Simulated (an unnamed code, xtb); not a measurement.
One start relaxed at several levels (xtb for GFN2-xTB, else the unnamed code in def2-TZVP; the unnamed code runs restricted): FH5O2Si2 (intended: SMILES O[SiH2][Si@H](O)F), positions of Si2 and F5 exchanged.

```xyz
10

O     -0.0808    -0.7588     2.2091
Si     1.6066     1.6373    -0.0981
Si     0.1141     0.9762    -0.5213
O      0.0472     0.7474    -2.2210
F     -0.1492    -0.9883     0.5098
H     -0.8767    -0.2083     2.4193
H     -1.4513    -1.5641     0.1415
H      0.9256    -1.9020     0.0952
H     -0.9611     1.8897    -0.1074
H      0.8256     0.1709    -2.4272
```
Charge 0, spin multiplicity 1.

Bonds are judged by distance (1.2 times the sum of covalent radii, 1.32 for bridging hydrogen, 1.5 where pieces are held stiffly; atoms across a flat four-ring of two O, N, S or halogen bridges, and doubly bridged s-block atoms, are not joined).

```
level                  first stationary point  lowering from it (kcal/mol)                                                        final structure  point group  O–Si bonds (Å)  Si–Si bonds (Å)  F–H bonds (Å)  lowest mode (cm⁻¹)  rough cost (core-s, shared machine)
--------  -----------------------------------  ---------------------------  ---------------------------------------------------------------------  -----------  --------------  ---------------  -------------  ------------------  -----------------------------------
GFN2-xTB  minimum of the loosely bound pieces                          0.0               complex of FH3OSi + H2OSi (closest contact Si···O 2.8 Å)           C1           1.622                -              -                  40                                    -
PBE                                   minimum                          0.0  lost Si–H; formed O–H (bonds: 1 F–Si, 3 H–O, 2 H–Si, 2 O–Si, 1 Si–Si)           C1  1.662 to 2.053            2.409              -                  66                                  600
PBE0      minimum of the loosely bound pieces                          0.0                                                                    [?]           C1             [?]              [?]            [?]                  84                                 1000
```

Q: Estimate the withheld PBE0 entries.

A: 
- PBE0, final structure: complex of H4O2Si2 + FH (closest contact F···H 1.7 Å)
- PBE0, O–Si bonds (Å): 1.648 to 2.042
- PBE0, Si–Si bonds (Å): 2.224
- PBE0, F–H bonds (Å): 0.968

GFN2-xTB: Another start of this set ends 30.8 kcal/mol lower at this level (the intended structure, SMILES O[SiH2][Si@H](O)F; C1).
GFN2-xTB, PBE0: Distances between the pieces and their soft modes are only loosely converged.
PBE: Another start of this set ends 44.8 kcal/mol lower at this level (the intended structure, SMILES O[SiH2][Si@H](O)F; C1).
PBE0: Another start of this set ends 111.2 kcal/mol lower at this level (the intended structure, SMILES O[SiH2][Si@H](O)F; C1).
